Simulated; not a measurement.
Gas-phase electronic energies from the program, PBE0-D4/def2-TZVP geometries. CCSD(T)/CBS adds triple-zeta CCSD(T) − MP2 to the extrapolated MP2 energy (def2 sets, frozen cores). This one scheme is used for every species. DFT in def2-TZVPP. B3LYP here is the variant with VWN-RPA as its local correlation; programs differ in this. Each species was taken in one conformer, which may not be the lowest.

Reaction (ligand exchange at the Si–C bond): `BC[SiH2]CF` + H₂S → `FC[SiH2]S` + `BC`

```tsv
level	ΔE (kcal/mol)	difference from CCSD(T)/CBS
revPBE-D4	-10.2	-0.1
r2SCANh-D4	-10.7	-0.6
CAM-B3LYP-D4	-10.3	-0.2
B2PLYP	-10.8	-0.7
PBE-QIDH	-10.7	-0.6
B3LYP	-11.1	-1.0
CAM-B3LYP	-10.6	-0.5
CCSD(T)/def2-SVP	-8.8	1.3
CCSD/def2-TZVPP	-9.7	0.4
CCSD/CBS(def2)	-10.3	-0.2
CCSD(T)/CBS	-10.1	0
```

Largest T1 diagnostic among the species: 0.011.

At CCSD(T), def2-SVP lies +1.3 kcal/mol from the extrapolated value and def2-TZVPP +0.7 kcal/mol. Leaving LDA and LC-ωPBE aside and taking each functional with its dispersion term where it has one, the values, not all of them listed here, spread over 1.0 kcal/mol, from BHLYP-D4 to ωB97M-V. LDA lies +1.5 kcal/mol from PBE without D4. In def2-TZVPP, CCSD(T) changes the Hartree–Fock value by +2.8 kcal/mol (the triples alone add +0.2 kcal/mol) and MP2 changes it by +2.1 kcal/mol.

CCSD(T)/CBS has its own doubt, a few kJ/mol and more with outer-core shells, so smaller differences from it don't rank the levels.

Wall-clock times of runs on species here (3 to 13 atoms): revPBE-D4/def2-TZVPP single point (4 runs), 0.15 to 2.3 s each; CAM-B3LYP-D4/def2-TZVPP single point (4 runs), 0.25 to 3.5 s each; B97M-V/def2-TZVPP single point (4 runs), 0.55 to 11 s each; PBE0-D4/def2-TZVP vibrational analysis (4 runs), 2.9 s to 2.5 min each. They ran on 2 to 4 threads of Arm Neoverse V2 (where recorded). Some hosts were shared, so the times are rough. The program was a development build.
